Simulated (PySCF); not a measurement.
The aim was a calculation of F5Sb, singlet, at a GFN2-xTB geometry (all electrons, no relativity) with M06L/3-21G run with PySCF.

Here is a job for PySCF.
```python
from pyscf import gto, scf, dft

mol = gto.M(
    atom='''
Sb   -0.00538098   -0.01804812   -0.00232090
F     1.27108124   -0.77244999    1.17556001
F    -1.28766979    0.72948715
F     0.23534493    1.68191679    0.82082326
F     1.08319346   -0.49526191   -1.49023129
F    -1.32250323   -1.22629968    0.65862935
''',
    basis='3-21g',
    charge=0,
    spin=0,
    verbose=4,
)

mf = dft.RKS(mol)
mf.xc = 'm06l'
mf.kernel()
mf.analyze()
```

It wrote (shortened):

```
Traceback (most recent call last):
  File "input.py", line 3, in <module>
  File "site-packages/pyscf/gto/mole.py", line 119, in M
  File "site-packages/pyscf/gto/mole.py", line 2558, in build
  File "site-packages/pyscf/gto/mole.py", line 394, in format_atom
  File "site-packages/pyscf/gto/mole.py", line 394, in <listcomp>
  File "site-packages/pyscf/gto/mole.py", line 372, in str2atm
ValueError: Coordinates error in F    -1.28766979    0.72948715
```

Question: What went wrong, and how is it mended?

Answer: The z coordinate of atom 3 was lost. The program stops before any SCF cycle: `ValueError: Coordinates error in F    -1.28766979    0.72948715`. Mend: give three coordinates.
```diff
     atom='''
-Sb   -0.00538098   -0.01804812   -0.00232090
-F     1.27108124   -0.77244999    1.17556001
-F    -1.28766979    0.72948715
-F     0.23534493    1.68191679    0.82082326
-F     1.08319346   -0.49526191   -1.49023129
-F    -1.32250323   -1.22629968    0.65862935
+Sb   -0.005381   -0.018048   -0.002321
+F     1.271081   -0.772450    1.175560
+F    -1.287670    0.729487   -1.178180
+F     0.235345    1.681917    0.820823
+F     1.083193   -0.495262   -1.490231
+F    -1.322503   -1.226300    0.658629
 ''',
```
The mended run converges to -6784.63551 Eh.
